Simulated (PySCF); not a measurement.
C₅H₅In (SMILES [In+].c1cc[cH-]c1), singlet, at a GFN2-xTB geometry (such geometries of metal compounds can be far from the true shape) (all electrons, no relativity); CASSCF(10,9)/STO-3G (PySCF).

Here is a job for PySCF.
```python
from pyscf import gto, scf, mcscf
import numpy

mol = gto.Mole()
mol.atom = '''
    In    0.684730    0.069084   -0.690109
    C    -0.473390   -1.128932    1.322078
    C    -1.472174   -0.979509    0.346037
    C    -1.745988    0.391442    0.211597
    C    -0.916430    1.089312    1.104549
    C    -0.129921    0.149670    1.790864
    H    -0.124106   -2.066287    1.730164
    H    -2.021373   -1.782446   -0.123899
    H    -2.541503    0.821778   -0.379279
    H    -0.965695    2.147436    1.316952
    H     0.528339    0.362514    2.620659
'''
mol.basis = 'sto-3g'
mol.charge = 0
mol.spin = 0
mol.verbose = 4
mol.build()

mf = scf.RHF(mol)
mf.kernel()
mc = mcscf.CASSCF(mf, 9, 10)
mc.fix_spin_(ss=0.0)
mc.kernel()
occ = numpy.linalg.eigvalsh(mc.fcisolver.make_rdm1(mc.ci, mc.ncas, mc.nelecas))[::-1]
ss = mc.fcisolver.spin_square(mc.ci, mc.ncas, mc.nelecas)[0]
print('natural occupations', occ.round(4), ' <S^2>', round(ss, 4))
```

Q: Predict the main parts of the log of this PySCF run.

A: 
```
PySCF version 2.14.0

[INPUT] verbose = 4
[INPUT] num. atoms = 11
[INPUT] num. electrons = 84
[INPUT] charge = 0
[INPUT] spin (= nelec alpha-beta = 2S) = 0
[INPUT] symmetry False subgroup None
[INPUT] Mole.unit = angstrom
[INPUT] Symbol           X                Y                Z      unit          X                Y                Z       unit  Magmom
[...]
nuclear repulsion = 486.656506981621
number of shells = 31
number of NR pGTOs = 171
number of NR cGTOs = 57
basis = sto-3g
ecp = {}

******** <class 'pyscf.scf.hf.RHF'> ********
method = RHF
initial guess = minao
damping factor = 0
level_shift factor = 0
DIIS = <class 'pyscf.scf.diis.CDIIS'>
diis_start_cycle = 1
diis_space = 8
diis_damp = 0
SCF conv_tol = 1e-09
SCF conv_tol_grad = None
SCF max_cycles = 50
direct_scf = True
direct_scf_tol = 1e-13
Set gradient conv threshold to 3.16228e-05
Initial guess from minao.
init E= -5859.21605345083
[...]
cycle= 1 E= -5872.56614127103  delta_E= -13.4  |g|= 0.591  |ddm|= 4.51
[...]
cycle= 2 E= -5872.74890947645  delta_E= -0.183  |g|= 0.179  |ddm|= 1.28
[...]
cycle= 3 E= -5872.76158653028  delta_E= -0.0127  |g|= 0.0324  |ddm|= 0.345
[...]
cycle= 4 E= -5872.76236767545  delta_E= -0.000781  |g|= 0.00611  |ddm|= 0.0804
[...]
cycle= 5 E= -5872.76240605391  delta_E= -3.84e-05  |g|= 0.00101  |ddm|= 0.0228
[...]
cycle= 6 E= -5872.7624071211  delta_E= -1.07e-06  |g|= 0.000138  |ddm|= 0.004
[...]
cycle= 7 E= -5872.76240714149  delta_E= -2.04e-08  |g|= 3.26e-05  |ddm|= 0.000533
[...]
cycle= 8 E= -5872.76240714275  delta_E= -1.26e-09  |g|= 3.82e-06  |ddm|= 0.000146
[...]
cycle= 9 E= -5872.7624071428  delta_E= -5.37e-11  |g|= 5.31e-07  |ddm|= 1.52e-05
[...]
Extra cycle  E= -5872.76240714281  delta_E= -9.09e-13  |g|= 2.3e-07  |ddm|= 1.33e-06
converged SCF energy = -5872.76240714281

******** <class 'pyscf.mcscf.mc1step.CASSCF'> ********
CAS (5e+5e, 9o), ncore = 37, nvir = 11
max_cycle_macro = 50
max_cycle_micro = 4
conv_tol = 1e-07
conv_tol_grad = None
orbital rotation max_stepsize = 0.02
orbital rotation threshold for CI restart = 0.01
augmented hessian ah_max_cycle = 30
augmented hessian ah_conv_tol = 1e-12
augmented hessian ah_linear dependence = 1e-14
augmented hessian ah_level shift = 1e-08
augmented hessian ah_start_tol = 2.5
augmented hessian ah_start_cycle = 3
augmented hessian ah_grad_trust_region = 3
kf_trust_region = 3
kf_interval = 4
ci_response_space = 4
ci_grad_trust_region = 3
with_dep4 0
natorb = False
canonicalization = True
sorting_mo_energy = False
[...]
CASCI E = -5872.82443478146  S^2 = 0.0000000
[...]
               |grad[o]|=0.000543  |grad[c]|=0.00189  |ddm|=0.000231  |maxRot[o]|=0.0699
macro iter  38 (  7 JK    2 micro), CASSCF E = -5872.85499030489  dE = -2.66433744e-05  S^2 = 0.0000000
               |grad[o]|=0.000471  |grad[c]|=0.00183  |ddm|=0.000286  |maxRot[o]|=0.0699
macro iter  39 (  7 JK    2 micro), CASSCF E = -5872.85500980412  dE = -1.94992299e-05  S^2 = 0.0000000
               |grad[o]|=0.000387  |grad[c]|=0.0021  |ddm|=0.000405  |maxRot[o]|=0.0699
macro iter  40 (  7 JK    2 micro), CASSCF E = -5872.85502193856  dE = -1.21344383e-05  S^2 = 0.0000000
               |grad[o]|=0.000303  |grad[c]|=0.00227  |ddm|=0.000613  |maxRot[o]|=0.0626
macro iter  41 (  7 JK    2 micro), CASSCF E = -5872.85502879274  dE = -6.85417581e-06  S^2 = 0.0000000
               |grad[o]|=0.00023  |grad[c]|=0.00137  |ddm|=0.000556  |maxRot[o]|=0.0503
macro iter  42 (  7 JK    2 micro), CASSCF E = -5872.85503277889  dE = -3.98614702e-06  S^2 = 0.0000000
               |grad[o]|=0.000196  |grad[c]|=0.000898  |ddm|=0.000366  |maxRot[o]|=0.032
macro iter  43 (  6 JK    1 micro), CASSCF E = -5872.85503481889  dE = -2.04000207e-06  S^2 = 0.0000000
               |grad[o]|=0.000157  |grad[c]|=0.00124  |ddm|=0.000174  |maxRot[o]|=0.0252
macro iter  44 (  6 JK    1 micro), CASSCF E = -5872.85503565858  dE = -8.39689164e-07  S^2 = 0.0000000
               |grad[o]|=0.000121  |grad[c]|=0.000717  |ddm|=0.000106  |maxRot[o]|=0.0148
macro iter  45 (  7 JK    1 micro), CASSCF E = -5872.85503601794  dE = -3.59365913e-07  S^2 = 0.0000000
               |grad[o]|=8.31e-05  |grad[c]|=0.000453  |ddm|=8.25e-05  |maxRot[o]|=0.00904
macro iter  46 (  6 JK    1 micro), CASSCF E = -5872.85503614648  dE = -1.28537977e-07  S^2 = 0.0000000
               |grad[o]|=3.82e-05  |grad[c]|=0.00027  |ddm|=5.05e-05  |maxRot[o]|=0.00566
macro iter  47 (  5 JK    1 micro), CASSCF E = -5872.85503619185  dE = -4.53665052e-08  S^2 = 0.0000000
               |grad[o]|=3.1e-05  |grad[c]|=0.000155  |ddm|=3.63e-05  |maxRot[o]|=0.00304
1-step CASSCF converged in  47 macro (624 JK 135 micro) steps
CASSCF canonicalization
Density matrix diagonal elements [1.99585336 1.96998474 1.93050196 1.93051223 1.91661129 0.05361605
 0.05362178 0.07478167 0.07451691]
CASSCF energy = -5872.85503619185
CASCI E = -5872.85503619185  E(CI) = -15.5677485103670  S^2 = 0.0000000
natural occupations [1.9992 1.967  1.9308 1.9307 1.9163 0.0748 0.0745 0.0534 0.0534]  <S^2> 0.0
```
